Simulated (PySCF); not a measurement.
Match each property card to its molecule.

Structures:
1. `CC(C)O[C@@H]1C[C@@H]1O`
2. `C1OCOCO1`
3. `C=C(C[AsH2])CCC`
4. `Cl[C@@H]1CC12CC2`

Card P (geometry PBE0-D3(BJ)/def2-SVP):
- Rotational constants A, B, C: 3.005, 0.784, 0.712 GHz
- Static isotropic polarisability (PBE0/def2-SVPD): 107.6 au
- Isotropic shieldings of nuclei other than C and H, by class (GIAO PBE0/pcSseg-1): 1652 (1 As) ppm
- Dipole moment (PBE0/def2-SVPD): 0.80 D
- Point group: C1
- Lowest singlet excitation (TDDFT PBE0/def2-SVPD): 5.79 eV (214 nm, f = 0.101)
- Vertical ionisation energy (ΔSCF PBE0/def2-SVPD): 8.52 eV

Card Q (geometry PBE0-D3(BJ)/def2-SVP):
- Rotational constants A, B, C: 5.362, 5.360, 2.978 GHz
- Static isotropic polarisability (CAM-B3LYP/def2-SVPD): 47.2 au
- Strongest line among the 10 lowest singlet transitions (TDDFT CAM-B3LYP/def2-SVPD): S4 at 8.72 eV (142 nm, f = 0.168)
- Vertical ionisation energy (ΔSCF CAM-B3LYP/def2-SVPD): 10.67 eV
- Lowest triplet excitation (Tamm–Dancoff) (TDA CAM-B3LYP/def2-SVPD): 7.78 eV
- Point group: C3v

Card R (geometry PBE0-D3(BJ)/def2-SVP):
* Rotational constants A, B, C: 5.887, 1.961, 1.706 GHz
* Static isotropic polarisability (PBE0/def2-SVPD): 70.4 au
* Point group: C1
* Lowest triplet excitation (Tamm–Dancoff) (TDA PBE0/def2-SVPD): 6.14 eV
* Isotropic shieldings of nuclei other than C and H, by class (GIAO PBE0/pcSseg-1): 829 (1 Cl) ppm

Card S (geometry PBE0-D3(BJ)/def2-SVP):
- Rotational constants A, B, C: 3.761, 1.284, 1.098 GHz
- Static isotropic polarisability (CAM-B3LYP/def2-SVPD): 80.0 au
- Lowest singlet excitation (TDDFT CAM-B3LYP/def2-SVPD): 6.91 eV (179 nm, f = 0.005)
- Strongest line among the 6 lowest singlet transitions (TDDFT CAM-B3LYP/def2-SVPD): S6 at 7.80 eV (159 nm, f = 0.030)
- HOMO energy (CAM-B3LYP/def2-SVPD): -8.47 eV
- Point group: C1
- Dipole moment (CAM-B3LYP/def2-SVPD): 3.12 D

All species are isolated and taken at one optimised geometry, non-relativistic unless stated. Electronic properties by PySCF. NMR classes are plain means over equivalent atoms (diastereotopic ones count apart unless rotation or inversion swaps them), as if these changed places fast.

Q: Which card belongs to which structure?

A: P = 3, Q = 2, R = 4, S = 1. What ties each card to its structure:
- 1 (card S), C6H12O2, monoisotopic mass 116.1 u, 8 heavy atoms: an asymmetric top with C = 1.098 GHz; polarisability 80.0 au for 64 electrons; dipole 3.12 D.
- 2 (card Q), C3H6O3, monoisotopic mass 90.0 u, 6 heavy atoms: point group C3v; an oblate symmetric top (constants that symmetry makes equal differ by optimisation noise) with C = 2.978 GHz, the highest such constant on the cards; polarisability 47.2 au for 48 electrons.
- 3 (card P), C6H13As, monoisotopic mass 160.0 u, 7 heavy atoms: an asymmetric top with C = 0.712 GHz, the lowest such constant on the cards; polarisability 107.6 au for 82 electrons; dipole 0.80 D.
- 4 (card R), C5H7Cl, monoisotopic mass 102.0 u, 6 heavy atoms: an asymmetric top with C = 1.706 GHz; polarisability 70.4 au for 54 electrons.

Wall-clock times: PBE0/pcSseg-1 NMR shielding (2 runs, 13 to 20 atoms), 19 to 70 s each; PBE0-D3(BJ)/def2-SVP geometry optimisation (4 runs, 12 to 20 atoms), 17 s to 3 min each; TDDFT CAM-B3LYP/def2-SVPD (2 runs, 12 to 20 atoms), 1.7 to 1.8 min each; TDDFT PBE0/def2-SVPD (2 runs, 13 to 20 atoms), 2.2 to 7.4 min each. They ran on one thread of Arm Neoverse N1 or Arm Neoverse V1 (where recorded). Each time covers all that its run computed. Some hosts were shared with other jobs.
